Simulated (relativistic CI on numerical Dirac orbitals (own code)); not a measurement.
**Fr³¹⁺: computed level list**

These numbers are calculated, not measured: Dirac-Coulomb-Breit CI, KLI orbitals optimised for each configuration, QED by a radiative potential, unscaled Slater integrals (own radial code, finite nucleus).

Configuration list (outside the closed core [Ar] 3d10): 4s2.4p6.4d10.4f10, 4s2.4p6.4d10.4f9.5s, 4s2.4p6.4d9.4f11, 4s2.4p6.4d10.4f8.5s2, 4s2.4p6.4d8.4f12, 4s2.4p5.4d10.4f11, 4s.4p6.4d10.4f11, 4s2.4p4.4d10.4f12, 4s2.4p6.4d10.4f9.6s, 4p6.4d10.4f12, 4s.4p6.4d9.4f12, 4s.4p5.4d10.4f12. Levels of other configurations are missing.

The lowest level is 4s2.4p6.4d10.4f10 5I_8, with 69 % of that term; Hund's rules for 4s2.4p6.4d10.4f10 give 5I with J = 8, in agreement.

```
No.      Configuration  Term   J  E (cm⁻¹)   %  Landé g  Lifetime (s)  jj configuration (%)
  1  4s2.4p6.4d10.4f10    5I   8       0.0  69    1.201                        4f7/2^4 (87)
  2  4s2.4p6.4d10.4f10    3G   5   41350.6  46    1.191                        4f7/2^4 (91)
  3  4s2.4p6.4d10.4f10    3D   2   48927.7  30    1.221                        4f7/2^4 (97)
  4  4s2.4p6.4d10.4f10    5I   7   57345.1  85    1.150      1.38e-04  4f5/2^5 4f7/2^5 (91)
  5  4s2.4p6.4d10.4f10    3H   6   58303.4  44    1.148      8.24e-02          4f7/2^4 (67)
  6  4s2.4p6.4d10.4f10    3F   4   72310.1  43    1.198      3.18e-01          4f7/2^4 (78)
  7  4s2.4p6.4d10.4f10    3F   4   79224.7  30    1.046      6.08e-03          4f7/2^4 (74)
  8  4s2.4p6.4d10.4f10    3K   8   87865.4  30    1.094      1.50e-04  4f5/2^5 4f7/2^5 (79)
  9  4s2.4p6.4d10.4f10    5I   5   92335.8  35    1.097      3.20e-04  4f5/2^5 4f7/2^5 (85)
 10  4s2.4p6.4d10.4f10    5S   2   96801.4  37    1.461      1.04e-03  4f5/2^5 4f7/2^5 (53)
 11  4s2.4p6.4d10.4f10    3G   4   99619.4  34    1.077      1.79e-04  4f5/2^5 4f7/2^5 (88)
 12  4s2.4p6.4d10.4f10    5G   6   99816.7  56    1.219      2.97e-04  4f5/2^5 4f7/2^5 (66)
 13  4s2.4p6.4d10.4f10    5F   3  105571.4  56    1.232      3.44e-04  4f5/2^5 4f7/2^5 (93)
 14  4s2.4p6.4d10.4f10    3D   1  107086.1  50    0.485      2.08e-04  4f5/2^5 4f7/2^5 (97)
 15  4s2.4p6.4d10.4f10    3L   9  114570.6  83    1.089      1.21e-03  4f5/2^5 4f7/2^5 (99)
 16  4s2.4p6.4d10.4f10    5G   5  114792.8  43    1.246      2.58e-04  4f5/2^5 4f7/2^5 (80)
 17  4s2.4p6.4d10.4f10    3F   2  115034.1  44    0.973      3.18e-04  4f5/2^5 4f7/2^5 (70)
 18  4s2.4p6.4d10.4f10    3K   7  121857.8  42    1.040      3.63e-04  4f5/2^5 4f7/2^5 (83)
 19  4s2.4p6.4d10.4f10    5D   4  126907.1  27    1.096      2.48e-04  4f5/2^5 4f7/2^5 (64)
 20  4s2.4p6.4d10.4f10    3F   3  128721.6  39    1.049      2.20e-04  4f5/2^5 4f7/2^5 (93)
 21  4s2.4p6.4d10.4f10    3M  10  134337.1  90    1.086      3.41e-02  4f5/2^5 4f7/2^5 (94)
 22  4s2.4p6.4d10.4f10    3H   6  137431.8  39    1.054      1.10e-04  4f5/2^5 4f7/2^5 (53)
 23  4s2.4p6.4d10.4f10    3H   6  144796.2  27    1.059      1.38e-04  4f5/2^5 4f7/2^5 (51)
 24  4s2.4p6.4d10.4f10    1H   5  145314.5  25    1.012      1.90e-04  4f5/2^5 4f7/2^5 (66)
 25  4s2.4p6.4d10.4f10    3F   3  147604.5  35    1.257      2.56e-04  4f5/2^5 4f7/2^5 (84)
 26  4s2.4p6.4d10.4f10    3P   0  150127.8  68               4.72e-03          4f7/2^4 (47)
 27  4s2.4p6.4d10.4f10    5F   2  156032.1  37    1.200      2.09e-04  4f5/2^5 4f7/2^5 (43)
 28  4s2.4p6.4d10.4f10    1G   4  157567.7  38    0.984      6.71e-04  4f5/2^5 4f7/2^5 (81)
 29  4s2.4p6.4d10.4f10    1L   8  157678.9  44    1.014      1.02e-03  4f5/2^5 4f7/2^5 (68)
 30  4s2.4p6.4d10.4f10    3G   5  159158.5  29    1.098      1.13e-04  4f5/2^4 4f7/2^6 (61)
 31  4s2.4p6.4d10.4f10    3I   6  160210.5  39    1.038      2.42e-04  4f5/2^5 4f7/2^5 (66)
 32  4s2.4p6.4d10.4f10    3P   1  165530.8  63    1.199      1.57e-04  4f5/2^4 4f7/2^6 (50)
 33  4s2.4p6.4d10.4f10    1K   7  166213.9  39    1.052      1.80e-04  4f5/2^5 4f7/2^5 (52)
 34  4s2.4p6.4d10.4f10    3G   3  169281.3  39    0.973      1.14e-04  4f5/2^4 4f7/2^6 (76)
 35  4s2.4p6.4d10.4f10    1G   4  170075.4  25    1.047      8.35e-05  4f5/2^4 4f7/2^6 (60)
 36  4s2.4p6.4d10.4f10    1D   2  170547.6  33    0.921      1.28e-04  4f5/2^4 4f7/2^6 (68)
 37  4s2.4p6.4d10.4f10    3K   8  172546.7  34    1.018      9.25e-05  4f5/2^4 4f7/2^6 (90)
 38  4s2.4p6.4d10.4f10    3F   2  173841.0  54    0.943      2.67e-04  4f5/2^5 4f7/2^5 (54)
 39  4s2.4p6.4d10.4f10    3G   4  182929.3  27    1.107      1.28e-04  4f5/2^4 4f7/2^6 (49)
 40  4s2.4p6.4d10.4f10    3I   7  183259.0  40    1.018      1.66e-04  4f5/2^4 4f7/2^6 (61)
 41  4s2.4p6.4d10.4f10    5G   2  184363.9  27    1.115      9.48e-05  4f5/2^4 4f7/2^6 (87)
 42  4s2.4p6.4d10.4f10    5G   4  184739.9  62    1.167      8.01e-05  4f5/2^4 4f7/2^6 (92)
 43  4s2.4p6.4d10.4f10    5D   1  187491.6  55    1.196      1.79e-04  4f5/2^4 4f7/2^6 (50)
 44  4s2.4p6.4d10.4f10    3G   3  188005.8  31    1.040      1.99e-04  4f5/2^5 4f7/2^5 (57)
 45  4s2.4p6.4d10.4f10    3M   9  191631.3  83    1.024      1.74e-04  4f5/2^4 4f7/2^6 (99)
```

Energies count from the lowest computed level; lifetimes are radiative, by E1, M1, E2, M2 decay to levels of this space only; some are left blank where a channel outside the calculation adds to the decay or the decay crosses a small, uncertain gap. Filled j subshells are mostly left out of the jj labels.

The mean weight of the leading LS term, summed over parents, in these 45 levels is 44 %, and that of the leading jj configuration (from the same eigenvectors) 73 %, so jj coupling describes them better and the LS labels are nominal.

At this charge energies of transitions that change n are usually good to better than 1 %, and those within a shell (Δn = 0) to a few per cent. Terms inside the open d or f shell come out 10 to 20 % too wide with unscaled integrals.

LS names give the leading component of a level, which can be under half, so a name can repeat, a term be missing and a line seem to break the LS rules.

Timing: the run behind this took 1.2 s on one thread (processor not recorded).
